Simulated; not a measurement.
Values are calculated unless marked as measured or tabulated.
Coulomb parameter of the 5f shell of the neptunium ion Np+ in the model configuration [Rn] 5f3 6d1 7s1 7p1, as a second difference U = [E(n + 0.5) + E(n - 0.5) - 2 E(n)] / (0.5)^2 with all orbitals relaxed. "Bare": the charge of the atom changes with n. "Screened": the 7p shell takes up the change at fixed total charge, which measures U(5f,5f) + U(7p,7p) - 2 U(5f,7p). Level of theory: Dirac Kohn-Sham, PBE, spin-unpolarised, spherical densities, finite nucleus; open shells are shared between the two j in proportion to 2j + 1; Fermi nuclear charge, rms radius 5.7436 fm (a radial shooting solver on a logarithmic mesh with Libxc functionals).

| case | configuration | E - E(n) (eV) |
|---|---|---|
| start | [Rn] 5f3 6d1 7s1 7p1 | 0.000 |
| bare +0.5 | [Rn] 5f3.5 6d1 7s1 7p1 | -6.727 |
| bare -0.5 | [Rn] 5f2.5 6d1 7s1 7p1 | 9.729 |
| screened +0.5 | [Rn] 5f3.5 6d1 7s1 7p0.5 | -4.154 |
| screened -0.5 | [Rn] 5f2.5 6d1 7s1 7p1.5 | 5.425 |

U(bare) = 12.006 eV, U(screened by 7p) = 5.084 eV.

Timing: 5 timed runs behind this needed 0.33 to 0.36 s of wall time each (median 0.34 s), on one thread (processor not recorded).
